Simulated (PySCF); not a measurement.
# Computed structure and properties of [Nd(NCS)2]+

System: [Nd(NCS)2]+ (singlet in the valence; each metal's 4f electrons, 3 of them, lie in its core potential, out of spins and levels); start: template (C2v). Method: PySCF 2.14.0, RKS PBE0, Nd lcecp-1-SVP with ECP49, N def2-SVP, C def2-SVP, S def2-SVP; non-relativistic Hamiltonian with scalar-relativistic core potentials where named; density fitting; no spin-orbit coupling.

Input of the relaxation:

```python
mol = gto.M(atom='''
Nd    -0.00000     0.00000    -0.77003
N      2.19220    -0.00000     0.21107
C      3.27840    -0.00000     0.69717
S      4.74790    -0.00000     1.35477
N     -2.19220     0.00000     0.21107
C     -3.27840     0.00000     0.69717
S     -4.74790     0.00000     1.35477''',
    basis={'Nd': 'lcecp-1-SVP', 'N': 'def2-SVP', 'C': 'def2-SVP', 'S': 'def2-SVP'},
    ecp={'Nd': 'lcecp-1-SVP'},
    charge=1, spin=0)
mf = dft.RKS(mol, xc='PBE0')
mf.grids.atom_grid = (50, 194)  # f atoms: unpruned, at least (60, 302)
mf = mf.density_fit()  # fitting sets: Nd AutoAux, N def2-universal-JKFIT, C def2-universal-JKFIT, S def2-universal-JKFIT
mf.conv_tol = 1e-08; mf.max_cycle = 55
mf.kernel(dm0)  # dm0: converged density of the start geometry
# quasi-Newton relaxation in Cartesian coordinates to a largest gradient under 0.00045 Eh/bohr, steps kept in the point group
```

Run from Python with OMP_NUM_THREADS=2; the lines above give its settings. Where DIIS fails, smearing, a level shift and second-order steps follow.
It took 110 s on 2 threads of Arm Neoverse V1 (shared host), from the converged density of the start.

Course of the relaxation:

```json
{"step": "0", "energy above end (eV)": "1.1839", "largest force component within the symmetry (eV/Å)": "4.365"}
{"step": "1", "energy above end (eV)": "0.5810", "largest force component within the symmetry (eV/Å)": "1.863"}
{"step": "2", "energy above end (eV)": "0.2408", "largest force component within the symmetry (eV/Å)": "1.428"}
{"step": "3", "energy above end (eV)": "0.1806", "largest force component within the symmetry (eV/Å)": "0.534"}
{"step": "4", "energy above end (eV)": "0.1296", "largest force component within the symmetry (eV/Å)": "0.559"}
{"step": "5", "energy above end (eV)": "0.0579", "largest force component within the symmetry (eV/Å)": "0.627"}
{"step": "6", "energy above end (eV)": "0.0339", "largest force component within the symmetry (eV/Å)": "0.242"}
{"step": "7", "energy above end (eV)": "0.0279", "largest force component within the symmetry (eV/Å)": "0.206"}
{"step": "11", "energy above end (eV)": "0.0041", "largest force component within the symmetry (eV/Å)": "0.250"}
{"step": "12", "energy above end (eV)": "0.0022", "largest force component within the symmetry (eV/Å)": "0.170"}
{"step": "13", "energy above end (eV)": "0.0007", "largest force component within the symmetry (eV/Å)": "0.117"}
{"step": "14", "energy above end (eV)": "0.0001", "largest force component within the symmetry (eV/Å)": "0.029"}
{"step": "15", "energy above end (eV)": "0.0000", "largest force component within the symmetry (eV/Å)": "0.006"}
{"step": "16", "energy above end (eV)": "0.0000", "largest force component within the symmetry (eV/Å)": "0.009"}
```
(The steps between are left out.)

Relaxed geometry (C2v):

```xyz
7

Nd    0.0000    0.0000   -1.3040
N     1.7252    0.0000   -0.0520
C     2.6265    0.0000    0.7714
S     3.7833    0.0000    1.8106
N    -1.7252    0.0000   -0.0520
C    -2.6265    0.0000    0.7714
S    -3.7833    0.0000    1.8106
```

| contact | Å |
| --- | --- |
| Nd1–N2 (NCS) | 2.132 |
| Nd1–N5 (NCS) | 2.132 |

On the finer grid (75, 302):

```yaml
HOMO: -10.95 eV
LUMO: -6.92 eV
Dipole_about_the_centre_of_mass: 7.29 D
Set_of_Mulliken_populations_of_Nd1_outside_the_core_potential: s 2.14, p 6.10, d 1.28, f 0.07
D3_BJ_dispersion_energy_not_in_the_energies: -0.205 eV
```

| atom | Mulliken (e) | Löwdin (e) | spin (e) |
| --- | --- | --- | --- |
| Nd1 | 1.41 | 1.17 | 0.00 |
| N2 | -0.32 | -0.25 | 0.00 |
| C3 | 0.08 | -0.07 | 0.00 |
| S4 | 0.04 | 0.24 | 0.00 |
| N5 | -0.32 | -0.25 | 0.00 |
| C6 | 0.08 | -0.07 | 0.00 |
| S7 | 0.04 | 0.24 | 0.00 |

The 4f levels lie in the core potential and are missing. Their spin isn't counted.

On the grid (50, 194), as all that follows. Harmonic modes: a minimum within the noise of the softest modes; lowest 26 cm⁻¹ (negative: unstable), highest 2049 cm⁻¹, zero-point energy 0.581 eV.

Taking off one NCS (charge -1, singlet; the rest: singlet) in vacuum, both parts rigid, costs 12.67 eV; the small basis without counterpoise inflates it. Most of it is the attraction of opposite charges; other ways to part are cheaper, and one spin state was tried for the rest.

Rigid scan of NCS along the line from its metal:

| distance to N2 (Å) | energy (eV) |
| --- | --- |
| 1.83 | 1.269 |
| 1.93 | 0.490 |
| 2.03 | 0.107 |
| 2.13 | 0.000 |
| 2.23 | 0.082 |
| 2.33 | 0.288 |
| 2.53 | 0.906 |
| 2.83 | 1.979 |
| 3.23 | 3.233 |
| 3.73 | 4.291 |

One start shape was tried, so this needn't be the lowest isomer.

An lcecp potential fixes the number of 4f electrons, so in runs with it no electron can move into or out of that shell.
